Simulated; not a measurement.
Results of a calculation; reference values are marked as such.
Effect of the nuclear size on the protactinium ion Pa3+, [Rn] 5f2. Level of theory: Dirac Kohn-Sham, exchange-only LDA, spin-unpolarised, spherical densities, finite nucleus; open shells are shared between the two j in proportion to 2j + 1; Fermi nuclear charge, rms radius 5.6995 fm (a radial shooting solver on a logarithmic mesh with Libxc functionals). The rms radius is varied about that value; shifts are against it.

rms radius (fm) = 4.8617: total energy shift (eV) -88.6; density at nucleus (e/bohr^3) 6.22e+06; 1s1/2 shift (meV) -34400; 2s1/2 shift (meV) -5740; 5p1/2 shift (meV) -3.00; 6s1/2 shift (meV) -17.6; 6p1/2 shift (meV) -0.210; 5f7/2 shift (meV) 1.74; 7s1/2 (empty) shift (meV) -3.55
rms radius (fm) = 5.2036: total energy shift (eV) -53.2; density at nucleus (e/bohr^3) 5.991e+06; 1s1/2 shift (meV) -20700; 2s1/2 shift (meV) -3450; 5p1/2 shift (meV) -1.81; 6s1/2 shift (meV) -10.5; 6p1/2 shift (meV) -0.127; 5f7/2 shift (meV) 1.04; 7s1/2 (empty) shift (meV) -2.13
rms radius (fm) = 5.6995: total energy shift (eV) 0; density at nucleus (e/bohr^3) 5.698e+06; 1s1/2 shift (meV) 0.000; 2s1/2 shift (meV) 0.000; 5p1/2 shift (meV) 0.000; 6s1/2 shift (meV) 0.000; 6p1/2 shift (meV) 0.000; 5f7/2 shift (meV) 0.000; 7s1/2 (empty) shift (meV) 0.000
rms radius (fm) = 6.1612: total energy shift (eV) 51.5; density at nucleus (e/bohr^3) 5.458e+06; 1s1/2 shift (meV) 20000; 2s1/2 shift (meV) 3330; 5p1/2 shift (meV) 1.76; 6s1/2 shift (meV) 10.2; 6p1/2 shift (meV) 0.125; 5f7/2 shift (meV) -1.01; 7s1/2 (empty) shift (meV) 2.06
rms radius (fm) = 6.9363: total energy shift (eV) 142; density at nucleus (e/bohr^3) 5.112e+06; 1s1/2 shift (meV) 55200; 2s1/2 shift (meV) 9180; 5p1/2 shift (meV) 4.88; 6s1/2 shift (meV) 28.1; 6p1/2 shift (meV) 0.350; 5f7/2 shift (meV) -2.78; 7s1/2 (empty) shift (meV) 5.68

Slopes of the eigenvalues against <r^2> in GHz/fm^2, as finite differences over the two radii next to the reference (eigenvalue slopes, not the field-shift constants of lines): 1s1/2 904000, 2s1/2 151000, 5p1/2 79.2, 6s1/2 461, 6p1/2 5.61, 5f7/2 -45.6, 7s1/2 (empty) 93.1.

Timing: 5 timed runs behind this took 0.26 to 0.27 s of wall time each (median 0.27 s), on one thread (processor not recorded).
